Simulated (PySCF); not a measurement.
Stepwise substitution at one centre (C OCH3-SiH3). Isolated molecules, 0 K electronic values unless said otherwise. One relaxed conformer stands for each flexible species; it need not be the lowest. Strings in code marks are SMILES.

These are PBE0-D4/def2-TZVP // PBE0-D4/def2-SVP (PySCF) values and carry that method's errors. Excitations are Tamm–Dancoff values on a coarser integration grid. The basis has no diffuse functions, so Rydberg states are missing or too high.

```csv
species,S1–T1 gap (TDA) (eV),HOMO (eV),T1 excitation (TDA) (eV),S1 oscillator strength
0 of 4 OCH3 replaced by SiH3,0.16,-7.96,8.08,0.005
1 of 4 OCH3 replaced by SiH3 (`O(C)C([SiH3])(OC)OC`),0.65,…,…,0.033
"2 of 4 OCH3 replaced by SiH3 (`COC([SiH3])([SiH3])OC` (C–O–C–Si torsion -170°, Si–C–O–C torsion -51°))",0.59,-7.29,5.93,0.117
3 of 4 OCH3 replaced by SiH3,…,-7.21,5.42,0.030
4 of 4 OCH3 replaced by SiH3 (`[SiH3]C([SiH3])([SiH3])[SiH3]`),–,-8.82,–,…
```

### Question
Some entries are withheld; supply them.

### Answer

- 1 of 4 OCH3 replaced by SiH3 (`O(C)C([SiH3])(OC)OC`), HOMO (eV): -7.28
- 1 of 4 OCH3 replaced by SiH3 (`O(C)C([SiH3])(OC)OC`), T1 excitation (TDA) (eV): 6.45
- 3 of 4 OCH3 replaced by SiH3, S1–T1 gap (TDA) (eV): 0.45
- 4 of 4 OCH3 replaced by SiH3 (`[SiH3]C([SiH3])([SiH3])[SiH3]`), S1 oscillator strength: 0.037
